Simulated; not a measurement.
The numbers below are computed, except where a source is named.
Species: Es III. Configuration: [Rn] 5f11. Level of theory: scalar-relativistic Kohn-Sham, PBE, spin-polarised, spherical densities, point nucleus; open shells are filled with parallel spins first (spin-orbit coupling, left out, can overturn this in heavy ions); hard spherical wall at 2 bohr (a radial shooting solver on a logarithmic mesh with Libxc functionals).

Radial electron density D(r) = 4 pi r^2 rho(r):

r (bohr),D(r) (e/bohr),spin D(r)
0.0008598,27.94,-0.0000593
0.00112,38.14,-0.0000799
0.001446,50.79,-0.000105
0.001883,66.86,-0.000135
0.002452,85.66,-0.000169
0.003193,106.0,-0.000204
0.004157,125.4,-0.000237
0.005414,140.4,-0.000269
0.007049,146.9,-0.000314
0.009106,143.5,-0.000411
0.01186,133.4,-0.000642
0.01544,127.3,-0.00110
0.0201,138.4,-0.00180
0.02618,168.4,-0.00250
0.03409,196.1,-0.00255
0.04439,192.3,-0.000589
0.05733,165.3,0.00800
0.07466,161.6,0.0439
0.09721,190.1,0.161
0.1266,181.0,0.427
0.1648,132.5,0.790
0.2146,132.2,0.933
0.2795,141.9,0.530
0.361,93.79,0.00643
0.4701,54.56,0.464
0.6121,50.78,2.19
0.797,40.39,3.57
1.038,29.27,3.31
1.351,19.49,1.84
1.76,3.604,0.279

D(r) has 4 maxima, at r = 0.00728, 0.0378, 0.107, 0.260 bohr, and minima at 0.0153, 0.0667, 0.187 bohr, inside which lie 1.82, 10.68, 30.31 electrons.

Timing: the calculation behind this needed 0.31 s of wall time on one thread (processor not recorded).
